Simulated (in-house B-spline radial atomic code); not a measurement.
# Md XIII (Md12+): [Ar] 3d10 4s1 4p6 4d10 4f14 5s2 5p6 5d10 5f5 6s2 (6p1/2)2 (6p3/2)3 (with a hole in an inner shell)

Method: Dirac-Hartree-Fock, average of the jj configuration, Fermi nucleus of rms radius 5.89206 fm. Calculated with an all-electron radial atomic-structure program (B-spline basis).

Z_r = [3n² - l(l+1)]/(2<r>); Z_e = n√(-2ε); the last column is Slater's effective charge. Values are occupation-weighted means over j. An effective charge above Z reflects the relativistic contraction of the inner shells.

```json
{"shell": "1s", "electrons": "2", "ε (eV)": "-146970", "<r> (bohr)": "0.01181", "Z_r": "127.00", "Z_e": "103.93", "Slater": "100.70"}
{"shell": "2s", "electrons": "2", "ε (eV)": "-28911", "<r> (bohr)": "0.04864", "Z_r": "123.35", "Z_e": "92.19", "Slater": "96.85"}
{"shell": "2p", "electrons": "6", "ε (eV)": "-23854", "<r> (bohr)": "0.04649", "Z_r": "107.54", "Z_e": "83.74", "Slater": "96.85"}
{"shell": "3s", "electrons": "2", "ε (eV)": "-7807.6", "<r> (bohr)": "0.1273", "Z_r": "106.04", "Z_e": "71.87", "Slater": "89.75"}
{"shell": "3p", "electrons": "6", "ε (eV)": "-6395.7", "<r> (bohr)": "0.1325", "Z_r": "94.36", "Z_e": "65.04", "Slater": "89.75"}
{"shell": "3d", "electrons": "10", "ε (eV)": "-5069.6", "<r> (bohr)": "0.1231", "Z_r": "85.28", "Z_e": "57.91", "Slater": "79.85"}
{"shell": "4s", "electrons": "1", "ε (eV)": "-2339.6", "<r> (bohr)": "0.2744", "Z_r": "87.45", "Z_e": "52.45", "Slater": "73.60"}
{"shell": "4p", "electrons": "6", "ε (eV)": "-1854.2", "<r> (bohr)": "0.2955", "Z_r": "77.83", "Z_e": "46.70", "Slater": "73.60"}
{"shell": "4d", "electrons": "10", "ε (eV)": "-1360", "<r> (bohr)": "0.3075", "Z_r": "68.30", "Z_e": "39.99", "Slater": "62.85"}
{"shell": "4f", "electrons": "14", "ε (eV)": "-901.38", "<r> (bohr)": "0.2963", "Z_r": "60.75", "Z_e": "32.56", "Slater": "51.45"}
{"shell": "5s", "electrons": "2", "ε (eV)": "-738.95", "<r> (bohr)": "0.5507", "Z_r": "68.09", "Z_e": "36.85", "Slater": "44.20"}
{"shell": "5p", "electrons": "6", "ε (eV)": "-577.64", "<r> (bohr)": "0.6137", "Z_r": "59.47", "Z_e": "32.58", "Slater": "44.20"}
{"shell": "5d", "electrons": "10", "ε (eV)": "-395.67", "<r> (bohr)": "0.6962", "Z_r": "49.56", "Z_e": "26.96", "Slater": "30.85"}
{"shell": "6s", "electrons": "2", "ε (eV)": "-275.81", "<r> (bohr)": "1.086", "Z_r": "49.73", "Z_e": "27.01", "Slater": "20.35"}
{"shell": "5f", "electrons": "5", "ε (eV)": "-236.34", "<r> (bohr)": "0.826", "Z_r": "38.14", "Z_e": "20.84", "Slater": "22.60"}
{"shell": "6p", "electrons": "5", "ε (eV)": "-223.74", "<r> (bohr)": "1.223", "Z_r": "43.33", "Z_e": "24.33", "Slater": "20.35"}
```

The least bound orbital is 6p3/2 at -212 eV, and it is also the most diffuse (<r> = 1.276 bohr). The part-filled 4s shell lies below the filled 6s shell in orbital energy.

For the 1s electron the small component carries 15.9 % of the norm, the zero-frequency Breit interaction raises the level by 712.2 eV, self-energy by 518.4 eV, and vacuum polarisation lowers it by 149.9 eV.

Run time: the calculation behind this took 1.6 s (wall time) on one thread (processor not recorded).
